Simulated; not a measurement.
Ideal-gas functions of `F[B]1O[SiH2][Zn]1` at 298.15 K and 1 bar, from a frequency run at PBE0-D4/def2-TZVP.

Molar mass 141.3 g/mol, point group Cs (symmetry number 1), electronic degeneracy 1, moments of inertia 154.319, 213.947, 362.457 u Å². Harmonic wavenumbers (cm⁻¹, unscaled): 133, 227, 264, 346, 361, 432, 446, 699, 721, 771, 947, 1121, 1420, 2192, 2207.

Use S(trans) = R[1.5 ln M + 2.5 ln T − 1.1517]; rotational temperatures θ = 24.2544 K / I; S(rot) = R[ln(√π/σ · √(T³/θAθBθC)) + 1.5]; for each mode x = 1.438777 ν̃/T, S = R[x/(eˣ − 1) − ln(1 − e⁻ˣ)] and H = RT x/(eˣ − 1); 1 cm⁻¹ = 0.0119627 kJ/mol; R = 8.31446 J/(mol·K).

Problem. By hand: the entropy, in J/(mol·K).

Solution. Translation 170.6. Rotation: θ = 0.1572, 0.1134, 0.0669 K, giving 116.3. Vibration, mode by mode: 12.14, 7.96, 6.84, 4.96, 4.68, 3.57, 3.38, 1.29, 1.18, 0.97, 0.48, 0.24, 0.07, 0.00, 0.00, in all 47.8. Electronic 0.0. Sum 334.7 J/(mol·K).

Problem. By hand: H − E and G − E in kJ/mol, counted from the electronic energy.

Solution. Zero-point energy ½ × 12287 × 0.0119627 = 73.5; thermal vibration 8.7; translation, rotation and pV give 4 RT = 9.9. H − E = 92.1 kJ/mol, and G − E = 92.1 − 298.15 × 334.7/1000 = -7.7 kJ/mol.

Vibration gives 14 % of the entropy, 12.1 J/(mol·K) of it from the mode under 150 cm⁻¹: soft modes count most, and the harmonic formula is weakest for them.

Wall-clock times of runs on this molecule (7 atoms): PBE0-D4/def2-TZVP relaxation, 42 s; PBE0-D4/def2-TZVP vibrational analysis, 1.9 min. They ran on 4 threads of Arm Neoverse V2. The hosts were shared, and the program was a development build.
